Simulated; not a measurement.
Fm IV, 97 electrons, occupied as [Rn] 5f11. Method: Dirac Kohn-Sham, PBEsol, spin-unpolarised, spherical densities, finite nucleus; open shells are shared between the two j in proportion to 2j + 1; Fermi nuclear charge, rms radius 5.89 fm (estimated from 0.836 A^(1/3) + 0.57 fm); computed with a radial shooting solver on a logarithmic mesh with Libxc functionals.

Radial electron density D(r) = 4 pi r^2 rho(r):

```
   r/bohr * D(r) (the largest magnitude, 195, reaches the edge; | marks zero)
0.0006732 |     *
0.0008979 |        *
 0.001207 |            *
 0.001623 |                 *
 0.002165 |                       *
  0.00291 |                              *
 0.003913 |                                     *
 0.005219 |                                          *
 0.007016 |                                             *
 0.009433 |                                            *
  0.01258 |                                        *
  0.01692 |                                       *
  0.02274 |                                            *
  0.03033 |                                                    *
  0.04078 |                                                      *
  0.05483 |                                               *
  0.07313 |                                             *
  0.09832 |                                                      *
   0.1322 |                                               *
   0.1763 |                                   *
    0.237 |                                        *
   0.3187 |                                 *
   0.4251 |                 *
   0.5715 |              *
   0.7684 |           *
    1.025 |      *
    1.378 |   *
    1.852 | *
    2.471 *
    3.322 *
    4.466 *
```

D(r) has 4 maxima, at r = 0.00748, 0.0370, 0.105, 0.255 bohr, and minima at 0.0160, 0.0654, 0.184 bohr, inside which lie 2.12, 10.78, 30.27 electrons.

Timing: the calculation behind this took 0.15 s (wall time) on one thread (processor not recorded).
